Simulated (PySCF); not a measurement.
C₄H₁₀O, triplet, at the geometry of the source list (a higher spin typed on purpose: for a closed-shell molecule this is an excited state). Base run: PySCF with CAMB3LYP/6-31G*.

Input for PySCF:
```python
from pyscf import gto, scf, dft

mol = gto.Mole()
mol.atom = '''
    C     2.33990000    0.29140000   -0.07890000
    C     0.85370000    0.58230000    0.05270000
    O     0.20670000   -0.58960000    0.50070000
    C    -1.18120000   -0.45810000    0.70320000
    C    -1.99870000   -0.47500000   -0.58790000
    H     2.74080000   -0.02680000    0.87880000
    H     2.49490000   -0.50500000   -0.80050000
    H     2.86400000    1.18340000   -0.41010000
    H     0.68380000    1.39660000    0.77700000
    H     0.44960000    0.90350000   -0.91850000
    H    -1.39240000    0.46320000    1.26820000
    H    -1.45480000   -1.31780000    1.32140000
    H    -3.05810000   -0.48750000   -0.34760000
    H    -1.75520000   -1.36380000   -1.16360000
    H    -1.79300000    0.40310000   -1.19500000
'''
mol.basis = '6-31g*'
mol.spin = 2
mol.verbose = 4
mol.build()

mf = dft.UKS(mol)
mf.xc = 'camb3lyp'
mf.kernel()
```

Each row names what was changed in the base input (with any setting that the change needs).

```csv
change,ΔE vs base (µEh),grid points,electrons on the grid
base,0.0,168640,42.00007
grids.radi_method = gauss_chebyshev,0.1,164896,42.00007
grids.radi_method = mura_knowles,-0.1,161512,42.00008
"grids.atom_grid = (75, 302)",-0.1,218936,42.00008
grids.prune = dft.gen_grid.treutler_prune,0.1,144376,42.00008
grids.level = 2,-2.0,109760,42.00009
grids.radi_method = delley,-0.1,182752,42.00008
"grids.atom_grid = (150, 974)",8.1,1221784,42.00000
grids.level = 5,8.0,450296,42.00000
grids.becke_scheme = stratmann,-1.4,168640,42.00008
small_rho_cutoff = 0,0.0,168640,42.00007
```

Open shells are given as the SCF converged; they aren't shown to be the lowest states, and a large step between rows can be another state.
